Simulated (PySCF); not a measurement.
This PySCF input asks for the NMR shieldings of SMILES [Br][AlH][CH2]C#CC1CC1, C$_{6}$H$_{8}$AlBr; the geometry comes from GFN2-xTB.

```python
import basis_set_exchange as bse
import numpy as np
from pyscf import gto, dft
from pyscf.prop import nmr

atoms = """
Br    1.496452    1.677449    1.681838
Al    2.833464    0.003472    0.974936
C     2.274261   -1.414345   -0.326147
C     0.901885   -1.012008   -0.591396
C    -0.225025   -0.623106   -0.765954
C    -1.564914   -0.180896   -0.988204
C    -1.853436    1.298596   -0.977746
C    -2.323630    0.445193    0.153859
H     4.232365    0.063539    1.602038
H     2.294236   -2.435924    0.076409
H     2.849420   -1.431615   -1.261627
H    -2.125778   -0.795051   -1.684666
H    -2.578175    1.675773   -1.683346
H    -1.028197    1.968344   -0.789210
H    -3.377195    0.225571    0.239424
H    -1.813333    0.543952    1.099819
"""
names = dict.fromkeys(["Br", "Al", "C", "H"], "pcSseg-1")
basis = {el: gto.basis.parse(bse.get_basis(n, elements=[el], fmt="nwchem")) for el, n in names.items()}
mol = gto.M(atom=atoms, basis=basis, charge=0, verbose=0)
mf = dft.RKS(mol, xc="PBE0")
mf.grids.level = 2
mf.grids.alignment = dft.numint.BLKSIZE   # the property module wants whole blocks of grid points
mf.conv_tol = 1e-9
mf.kernel()

calc = nmr.RKS(mf)   # GIAO
C = mf.mo_coeff
Co = C[:, mf.mo_occ > 0]
resp = mf.gen_response(singlet=True, hermi=2)
def vind(x):   # induced exchange potential for any number of trial vectors
    d = np.einsum("pi,xij,qj->xpq", C, 2 * x.reshape(-1, C.shape[1], Co.shape[1]), Co, optimize=True)
    return np.einsum("xpq,pi,qj->xij", resp(d - d.transpose(0, 2, 1)), C, Co, optimize=True).ravel()
mo1, _ = nmr.rhf.solve_mo1(calc, with_cphf=vind)
sigma = calc.kernel(mo1)
for i, s in enumerate(sigma):   # ppm
    w = np.linalg.eigvalsh((s + s.T) / 2)
    print("%2d %-2s iso %8.1f  s11 %8.1f  s22 %8.1f  s33 %8.1f" % (i, mol.atom_pure_symbol(i), w.mean(), *w))
```

Task: Give the expected output.

Result: 
```
 0 Br iso   2511.6  s11   2059.1  s22   2733.4  s33   2742.2
 1 Al iso    315.1  s11    255.2  s22    336.8  s33    353.3
 2 C  iso    180.6  s11    169.4  s22    180.7  s33    191.6
 3 C  iso    110.8  s11     19.6  s22     39.7  s33    273.0
 4 C  iso     93.9  s11      0.4  s22     16.9  s33    264.5
 5 C  iso    184.3  s11    155.2  s22    167.1  s33    230.7
 6 C  iso    176.1  s11    144.2  s22    173.7  s33    210.4
 7 C  iso    176.1  s11    144.2  s22    173.7  s33    210.4
 8 H  iso     26.3  s11     21.9  s22     24.0  s33     32.9
 9 H  iso     29.8  s11     24.4  s22     27.9  s33     37.2
10 H  iso     29.8  s11     24.4  s22     27.9  s33     37.2
11 H  iso     30.4  s11     22.1  s22     27.9  s33     41.2
12 H  iso     31.0  s11     25.1  s22     26.4  s33     41.6
13 H  iso     30.9  s11     24.3  s22     29.4  s33     39.1
14 H  iso     31.0  s11     25.1  s22     26.4  s33     41.6
15 H  iso     30.9  s11     24.3  s22     29.4  s33     39.1
```

These numbers come from an equivalent density-fitted implementation of the same equations, which agrees with the script to about 0.01 ppm for H and up to a few tenths of a ppm for heavy atoms, so last digits may differ.

Relativistic effects, spin–orbit coupling among them, are left out; they matter for Br and for the light atoms bonded to it.

Size and cost of the density-fitted run: 207 basis functions, 97 s wall time on 1 thread of an Intel Xeon, shared host; peak memory 1 GiB.
